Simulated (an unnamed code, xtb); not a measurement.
**Two structures of C2H4AlF3O**

We compare a, `[OH][Al]([F])[CH2]C(F)F`, a singlet, with b, a singlet given by its coordinates. Both are isolated molecules in the gas phase, relaxed with PBE0-D4/def2-SVP; the shapes shown needn't be the lowest conformers.

a (Å):

```yaml
atoms:
  - { symbol: C, position_ang: [0.3253, 0.5925, -1.1165] }
  - { symbol: C, position_ang: [0.8076, 1.3884, 0.0582] }
  - { symbol: Al, position_ang: [0.5466, -1.3374, -0.9097] }
  - { symbol: F, position_ang: [0.2739, -2.3022, -2.2310] }
  - { symbol: F, position_ang: [0.3681, 0.8163, 1.2227] }
  - { symbol: F, position_ang: [0.3252, 2.6512, 0.0433] }
  - { symbol: O, position_ang: [1.0176, -2.0874, 0.5318] }
  - { symbol: H, position_ang: [1.0703, -1.5927, 1.3533] }
  - { symbol: H, position_ang: [-0.7571, 0.7857, -1.2309] }
  - { symbol: H, position_ang: [0.8001, 0.9541, -2.0424] }
  - { symbol: H, position_ang: [1.9088, 1.4529, 0.1236] }
```

b (Å):

```xyz
11

C    -0.1172    0.4678   -0.6924
C    -1.0136    1.2418    0.1835
Al    1.1844    2.7898    1.0060
F     1.9038    1.3501    1.4656
F     1.1452    4.0382    2.0935
F     1.4187    3.1443   -0.6129
O    -0.6393    2.1695    0.8959
H     0.3874    1.1792   -1.3713
H    -0.6403   -0.3182   -1.2472
H     0.6926    0.0537   -0.0645
H    -2.0938    0.9958    0.2231
```

Close contacts (Å): C1–C2 1.47, C2–O7 1.23, Al3–F4 1.67, Al3–F5 1.66, Al3–F6 1.67, Al3–O7 1.93, C1–H8 1.11, C1–H9 1.10, C1–H10 1.11, C2–H11 1.11.

**Question.** Estimate E(b) − E(a) at the level CCSD(T)/def2-SVP + ΔMP2/def2-TZVPP.

**Answer.** Calculated at CCSD(T)/def2-SVP + ΔMP2/def2-TZVPP: E(b) − E(a) = −73.2 kcal/mol, so structure b lies lower.

How the difference moves with the method:

```json
{"level": "PBE0-D4/def2-SVP", "geometry": "PBE0-D4/def2-SVP", "E(b) − E(a) (kcal/mol)": "−67.8", "departure from the last row (kcal/mol)": "+5.4", "job, with rough time for the two": "optimisation, 2.7 min"}
{"level": "HF/def2-SVP", "geometry": "PBE0-D4/def2-SVP", "E(b) − E(a) (kcal/mol)": "−78.4", "departure from the last row (kcal/mol)": "−5.2", "job, with rough time for the two": "part of the CCSD(T) run"}
{"level": "MP2/def2-SVP", "geometry": "PBE0-D4/def2-SVP", "E(b) − E(a) (kcal/mol)": "−77.7", "departure from the last row (kcal/mol)": "−4.4", "job, with rough time for the two": "part of the CCSD(T) run"}
{"level": "CCSD(T)/def2-SVP", "geometry": "PBE0-D4/def2-SVP", "E(b) − E(a) (kcal/mol)": "−77.4", "departure from the last row (kcal/mol)": "−4.1", "job, with rough time for the two": "single point"}
{"level": "CCSD(T)/def2-SVP + ΔMP2/def2-TZVPP", "geometry": "PBE0-D4/def2-SVP", "E(b) − E(a) (kcal/mol)": "−73.2", "departure from the last row (kcal/mol)": "", "job, with rough time for the two": "single point, 77 s"}
```

The levels shown agree on the order. The largest departure from CCSD(T)/def2-SVP + ΔMP2/def2-TZVPP is that of PBE0-D4/def2-SVP, 5.4 kcal/mol. Levels run at GFN2-xTB geometries aren't shown. The last row adds to CCSD(T) the change of the MP2 difference between the two basis sets, here +4.1 kcal/mol, a large step that makes the value less sure.

With thermal terms from frequencies at re-optimised GFN2-xTB minima (ideal gas, soft modes damped towards free rotors, one conformer each, 298.15 K, 1 atm): on the last row, ΔE + ΔZPE = −73.4, ΔH = −73.0, ΔG = −74.0 kcal/mol.

The correlated steps freeze 11 core orbitals. Run with the unnamed code, xtb 6.7.1; the last row on 2 threads of Arm Neoverse V2 on a shared host.

Wall time of the runs with 11 atoms in the input: unnamed code (9 runs), 0.2 s to 2.4 min each. They ran on 2 threads of Arm Neoverse V2. The times give a sense of scale. The machines were shared, and the unnamed code was a development build.
